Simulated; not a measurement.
The radium ion Ra+, 87 electrons, occupied as [Rn] 7s1.

All-electron calculation, Dirac Kohn-Sham, BLYP, spin-unpolarised, spherical densities, finite nucleus; Fermi nuclear charge, rms radius 5.7211 fm. Program: a radial shooting solver on a logarithmic mesh with Libxc functionals.

Energy parts (eV):
| part | energy |
|---|---|
| total | -681365.89 |
| kinetic | 815314.43 |
| electron-nucleus | -1741292.41 |
| Hartree | 256655.90 |
| exchange-correlation | -12043.81 |

Orbitals (lengths in bohr, moments of r in powers of bohr; <r^-3> diverges for s and p1/2; r(max) is where P^2 peaks):
orbital  occ.  eigenvalue (eV)    r(max)       <r^4>  <r^-3>      <r>  small-component weight
1s1/2       2        -103914.4  0.008784   2.477e-07       -  0.01457                1.15e-01
2s1/2       2        -19083.79   0.05190  0.00003436       -  0.06046                2.68e-02
2p1/2       2        -18389.79   0.03743  0.00001987       -  0.04921                2.70e-02
2p3/2       4        -15314.05   0.04585  0.00003508   30090  0.05889                2.32e-02
3s1/2       2        -4736.769    0.1462    0.001227       -   0.1572                9.14e-03
3p1/2       2        -4418.459    0.1356    0.001048       -   0.1480                9.10e-03
3p3/2       4        -3718.384    0.1525    0.001588    7320   0.1655                8.00e-03
3d3/2       4        -3200.518    0.1177    0.001019    1296   0.1431                7.89e-03
3d5/2       6        -3055.311    0.1222    0.001150    1022   0.1484                7.60e-03
4s1/2       2        -1165.525    0.3265     0.02564       -   0.3438                3.25e-03
4p1/2       2        -1023.562    0.3229     0.02642       -   0.3430                3.16e-03
4p3/2       4        -845.3174    0.3561     0.03884    1879   0.3786                2.73e-03
4d3/2       4        -615.3611    0.3450     0.04219   308.3   0.3779                2.52e-03
4d5/2       6        -582.2490    0.3547     0.04708   237.0   0.3889                2.42e-03
4f5/2       6        -281.2111    0.3058     0.05620   56.30   0.3851                2.07e-03
4f7/2       8        -272.9793    0.3102     0.05939   52.97   0.3907                2.03e-03
5s1/2       2        -246.4914    0.6898      0.5086       -   0.7324                9.84e-04
5p1/2       2        -193.5928    0.7140      0.6332       -   0.7680                8.94e-04
5p3/2       4        -154.4396    0.7867      0.9494   410.0   0.8495                7.53e-04
5d3/2       4         -77.5095    0.8679       1.849   52.70   0.9794                5.67e-04
5d5/2       6         -71.9564    0.8933       2.102   39.88    1.011                5.36e-04
6s1/2       2         -40.1550     1.520       14.36       -    1.676                2.18e-04
6p1/2       2         -26.1376     1.686       25.56       -    1.911                1.66e-04
6p3/2       4         -20.4541     1.894       42.59   57.27    2.165                1.30e-04
6d3/2       0          -6.2190     2.803       363.4   3.152    3.528                4.64e-05
6d5/2       0          -5.8953     2.930       426.2   2.303    3.678                4.24e-05
7s1/2       1          -7.6875     3.830       626.2       -    4.302                3.36e-05
7p1/2       0          -5.1157     4.680        1450       -    5.285                2.23e-05
7p3/2       0          -4.4591     5.238        2164   6.942    5.859                1.88e-05

The highest occupied level is 7s1/2 at -7.688 eV. For comparison, the ionisation energy in NIST's Atomic Spectra Database is 10.147 eV (measured). In exact Kohn-Sham theory the highest level is minus the ionisation energy, but local and semilocal functionals leave it too shallow, through self-interaction and a potential that decays too fast; potentials with the right tail come closer. Summed over all electrons, <r^2> = 79.39 bohr^2, which gives a Langevin (diamagnetic) susceptibility term of -62.9 x 10^-6 cm^3/mol.

Beside tabulated values, note that spin-unpolarised runs miss the spin-polarisation part of the exchange energy of open shells.

Timing: the calculation behind this took 0.25 s of wall time on one thread (processor not recorded).
